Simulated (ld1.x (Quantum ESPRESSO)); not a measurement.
## Logarithmic derivatives: calcium, ultrasoft

```json
{
  "Element": "Ca (Z = 20)",
  "Generator": "ld1.x (Quantum ESPRESSO) 7.5",
  "Type": "ultrasoft",
  "Functional": "PBE",
  "Relativity": "scalar-relativistic",
  "Frozen core": "[Ne] 3s2",
  "Valence charge": "8",
  "Reference configuration": "3p6 3d0 4s0 4p0 (charge +2)",
  "Partial waves": "4s (bound, empty): rcut 2.30, rcutus 2.95 bohr; 4s channel at 3.5 Ry: rcut 2.30, rcutus 2.95 bohr; 3p (bound): rcut 1.90, rcutus 2.30 bohr; 4p (bound, empty): rcut 1.90, rcutus 2.30 bohr; 3d (bound, empty): rcut 1.30, rcutus 1.65 bohr; 3d channel at -0.6 Ry: rcut 1.30, rcutus 1.65 bohr",
  "Local potential": "all-electron potential smoothed inside 1.85 bohr (lloc = -1)",
  "Core correction": "Bessel-smoothed model core, default radius (core density twice the valence density)",
  "Augmentation charge": "PSQ, inside the norm-conserving radii"
}
```

The phase is arctan(r·u′/u) with u = r·R(r), unwrapped; energies in Ry, scanned from -5 to 5 Ry. A pole is an energy at which the radial function vanishes at the test radius. The pseudo phase is shifted by a multiple of π to meet the all-electron one at the reference energy, and phase errors are pseudo minus all-electron; the curves can meet again beyond the range given. Levels narrower than the energy grid can be missing from the lists of poles. n/a: not evaluated, since a narrow level or a reset projector energy made the automatic matching unsafe.

For each channel, where are the poles, and over which energies does the pseudopotential scatter like the atom?

```csv
channel,radius (bohr),reference energy (Ry),"poles, all-electron","poles, pseudo",unbroken range about the reference energy with phases within 0.05 rad,phase error 1 Ry above the reference energy (rad)
s,3.19,-1.07,"-4.56, 0.32",0.31,n/a,n/a
p,3.19,-0.78,"-3.14, 1.03","-4.00, -3.14, 0.07, 3.90",-3.2 to -0.6,-0.332
d,3.19,-1.17,"-1.00, 2.15","-1.00, 2.17",below 4.0,-0.000
```

Note: ghost state, extra bound levels that the all-electron valence spectrum of the same l lacks: s at -45.0 eV (p not tested). A true bound ghost makes a file unfit for plane-wave use. Its overlap operator is not positive definite in a basis up to 400 Ry (lowest eigenvalue p -1.99), so the file is unfit for use: the generalised eigenproblem breaks down once the basis is large enough, and its test numbers describe a broken file.

Phases in the s channel:

```tsv
E (Ry)	all-electron	pseudo
-5.00	1.394	1.401
-4.74	1.374	1.393
-4.48	-1.721	1.385
-4.22	-1.753	1.376
-3.96	-1.767	1.364
-3.70	-1.781	1.349
-3.44	-1.796	1.320
-3.18	-1.814	-1.796
-2.92	-1.837	-1.832
-2.66	-1.866	-1.864
-2.40	-1.906	-1.905
-2.14	-1.964	-1.964
-1.88	-2.059	-2.059
-1.62	-2.237	-2.238
-1.36	-2.648	-2.649
-1.10	-3.507	-3.507
-0.84	-4.157	-4.157
-0.58	-4.427	-4.427
-0.32	-4.558	-4.559
-0.06	-4.637	-4.638
0.20	-4.691	-4.693
0.46	-4.734	-4.735
0.72	-4.771	-4.772
0.98	-4.805	-4.807
1.24	-4.841	-4.843
1.50	-4.882	-4.885
1.76	-4.933	-4.936
2.02	-5.004	-5.009
2.28	-5.119	-5.124
2.54	-5.338	-5.346
2.80	-5.853	-5.866
3.06	-6.739	-6.745
3.32	-7.265	-7.265
3.58	-7.486	-7.486
3.84	-7.599	-7.600
4.10	-7.667	-7.668
4.36	-7.713	-7.715
4.62	-7.747	-7.750
4.88	-7.773	-7.777
```

Timing: the run behind this took 0.95 s of wall time on one thread (processor not recorded).
